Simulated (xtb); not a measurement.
xtb input (GFN2-xTB):

```bash
xtb mol.xyz --gfn 2 --ohess tight --chrg 1 --uhf 0
```
mol.xyz:
```
11

C     -1.28721068     0.04878619    -0.02224504
C      0.06318055    -0.59582120    -0.02069656
C      1.20394040     0.18287337    -0.52398122
O      0.99432209     0.00457572     0.83444820
H     -1.91915504    -0.39395446     0.86072855
H     -1.83320646    -0.13130267    -0.94314923
H     -1.29470545     1.17111337     0.15605384
H      0.01465323    -1.64730267    -0.13558240
H      1.09971423     1.21941911    -0.92456166
H      2.03109521    -0.38599526    -1.02597143
H      0.99156094     0.54133301     1.67448395
```

Output:

```
           -------------------------------------------------
          |                Calculation Setup                |
           -------------------------------------------------

           -------------------------------------------------
          |                 G F N 2 - x T B                 |
           -------------------------------------------------

        Reference                      10.1021/acs.jctc.8b01176
      * Hamiltonian:
        H0-scaling (s, p, d)           1.850000    2.230000    2.230000
        zeta-weighting                 0.500000
      * Dispersion:
        s8                             2.700000
        a1                             0.520000
        a2                             5.000000
        s9                             5.000000
      * Repulsion:
        kExp                           1.500000    1.000000
        rExp                           1.000000
      * Coulomb:
        alpha                          2.000000
        third order                    shell-resolved
        anisotropic                    true
        a3                             3.000000
        a5                             4.000000
        cn-shift                       1.200000
        cn-exp                         4.000000
        max-rad                        5.000000

          ...................................................
          :                      SETUP                      :
          :.................................................:
          :  # basis functions                  23          :
          :  # atomic orbitals                  23          :
          :  # shells                           15          :
          :  # electrons                        24          :
          :  max. iterations                   250          :
          :  Hamiltonian                  GFN2-xTB          :
          :  restarted?                      false          :
          :  GBSA solvation                  false          :
          :  PC potential                    false          :
          :  electronic temp.          300.0000000     K    :
          :  accuracy                    1.0000000          :
          :  -> integral cutoff          0.2500000E+02      :
          :  -> integral neglect         0.1000000E-07      :
          :  -> SCF convergence          0.1000000E-05 Eh   :
          :  -> wf. convergence          0.1000000E-03 e    :
          :  Broyden damping             0.4000000          :
          :  net charge                          1          :
          :  unpaired electrons                  0          :
          ...................................................

 iter      E             dE          RMSdq      gap      omega  full diag
   1    -13.6600877 -0.136601E+02  0.397E+00    9.34       0.0  T
   2    -13.6777774 -0.176897E-01  0.265E+00    8.72       1.0  T
   3    -13.6792118 -0.143441E-02  0.701E-01    8.11       1.0  T
   4    -13.6798466 -0.634832E-03  0.200E-01    7.99       1.0  T
   5    -13.6799508 -0.104153E-03  0.855E-02    8.10       1.0  T
   6    -13.6799594 -0.861572E-05  0.285E-02    8.14       1.1  T
[...]
     2   6 C        8   1 H                                       1.0869385
     3   6 C        9   1 H                                       1.0836719
     3   6 C       10   1 H                                       1.0843832
     4   8 O       11   1 H                                       0.9820944 (min)

 * 4 distinct bonds (by element types)

   Z      Z             #   av. dist./Å        max./Å        min./Å
   1 H    6 C           6     1.0868212     1.0886773     1.0836719
   6 C    6 C           2     1.4771085     1.4901218     1.4640952
   1 H    8 O           1     0.9820944     0.9820944     0.9820944
   6 C    8 O           2     1.4563645     1.4669351     1.4457939

           -------------------------------------------------
          |               Frequency Printout                |
           -------------------------------------------------
 projected vibrational frequencies (cm⁻¹)
eigval :       -0.00    -0.00    -0.00    -0.00     0.00     0.00
eigval :      196.06   350.51   384.15   772.23   846.90   866.58
eigval :      908.64   966.87   986.18  1042.16  1076.11  1107.44
eigval :     1145.44  1173.49  1213.16  1349.31  1404.55  1428.59
eigval :     1438.38  1460.39  3034.06  3041.86  3048.54  3056.67
eigval :     3065.02  3090.61  3233.16
 reduced masses (amu)
   1:  9.81   2: 10.00   3: 12.43   4: 11.39   5:  9.75   6: 10.40   7:  1.88   8:  8.46
   9:  7.86  10: 11.40  11:  7.02  12:  5.32  13:  3.84  14:  3.28  15:  7.06  16:  4.35
  17:  2.93  18:  3.34  19:  5.04  20:  6.40  21:  4.08  22:  5.97  23:  3.12  24:  5.05
  25:  1.96  26:  2.59  27:  1.81  28:  1.87  29:  1.78  30:  1.58  31:  1.50  32:  2.13
  33:  1.88
 IR intensities (km·mol⁻¹)
   1:  0.08   2:  6.36   3: 17.13   4: 14.21   5:  0.22   6: 16.75   7:  1.51   8:  1.67
   9:  4.29  10: 29.87  11: 80.09  12: 36.73  13: 53.47  14:107.55  15:  6.51  16: 42.27
  17:  7.12  18:  8.67  19: 45.05  20: 30.74  21:  3.80  22: 24.65  23: 47.80  24: 49.21
  25: 16.69  26: 21.41  27:  8.46  28:  1.61  29:  1.08  30:  4.46  31: 12.98  32: 10.35
  33:116.81
 Raman intensities (Ä⁴*amu⁻¹)
   1:  0.00   2:  0.00   3:  0.00   4:  0.00   5:  0.00   6:  0.00   7:  0.00   8:  0.00
   9:  0.00  10:  0.00  11:  0.00  12:  0.00  13:  0.00  14:  0.00  15:  0.00  16:  0.00
  17:  0.00  18:  0.00  19:  0.00  20:  0.00  21:  0.00  22:  0.00  23:  0.00  24:  0.00
  25:  0.00  26:  0.00  27:  0.00  28:  0.00  29:  0.00  30:  0.00  31:  0.00  32:  0.00
  33:  0.00
 output can be read by thermo (or use thermo option).
 writing <g98.out> molden fake output.
Molecule has no symmetry elements
It seems to be the C1 point group
 recommended (thermochemical) frequency scaling factor: 1.0
           -------------------------------------------------
          |             Thermodynamic Functions             |
           -------------------------------------------------

c1  symmetry found (for desy threshold:  0.10E+00) used in thermo

          ...................................................
          :                      SETUP                      :
          :.................................................:
          :  # frequencies                          27      :
          :  # imaginary freq.                       0      :
          :  linear?                             false      :
          :  only rotor calc.                    false      :
          :  symmetry                               c1      :
          :  rotational number                       1      :
          :  scaling factor                  1.0000000      :
          :  rotor cutoff                   50.0000000 cm⁻¹ :
          :  imag. cutoff                  -20.0000000 cm⁻¹ :
          :.................................................:

    mode    ω/cm⁻¹     T·S(HO)/kcal·mol⁻¹    T·S(FR)/kcal·mol⁻¹   T·S(vib)
   ------------------------------------------------------------------------
       1    196.06    -0.64691 ( 99.58%)    -0.65137 (  0.42%)    -0.64693
   ------------------------------------------------------------------------

   temp. (K)  partition function   enthalpy   heat capacity  entropy
                                   cal/mol     cal/K/mol   cal/K/mol   J/K/mol
 298.15  VIB   2.68                 1112.688     10.113      5.691
         ROT  0.346E+05              888.752      2.981     23.752
         INT  0.927E+05             2001.440     13.094     29.442
         TR   0.439E+27             1481.254      4.968     38.132
         TOT                        3482.6939    18.0625    67.5747   282.7324

       T/K    H(0)-H(T)+PV         H(T)/Eh          T*S/Eh         G(T)/Eh
   ------------------------------------------------------------------------
    298.15    0.555003E-02    0.100520E+00    0.321069E-01    0.684132E-01
   ------------------------------------------------------------------------

         :::::::::::::::::::::::::::::::::::::::::::::::::::::
         ::                  THERMODYNAMIC                  ::
         :::::::::::::::::::::::::::::::::::::::::::::::::::::
         :: total free energy         -13.489660897903 Eh   ::
         ::.................................................::
         :: total energy              -13.558074141477 Eh   ::
         :: zero point energy           0.094970123357 Eh   ::
         :: G(RRHO) w/o ZPVE           -0.026556879783 Eh   ::
         :: G(RRHO) contrib.            0.068413243574 Eh   ::
         :::::::::::::::::::::::::::::::::::::::::::::::::::::

optimized geometry written to: xtbopt.xyz

           -------------------------------------------------
          | TOTAL ENERGY              -13.558074141477 Eh   |
          | TOTAL ENTHALPY            -13.457553992093 Eh   |
          | TOTAL FREE ENERGY         -13.489660897903 Eh   |
          | GRADIENT NORM               0.000293090030 Eh/α |
          | HOMO-LUMO GAP               7.868349183040 eV   |
           -------------------------------------------------

------------------------------------------------------------------------
------------------------------------------------------------------------
 total:
 SCF:
 ANC optimizer:
 analytical hessian:
Note: The following floating-point exceptions are signalling: IEEE_UNDERFLOW_FLAG IEEE_DENORMAL
normal termination of xtb
```

It need not be the lowest isomer of its formula.
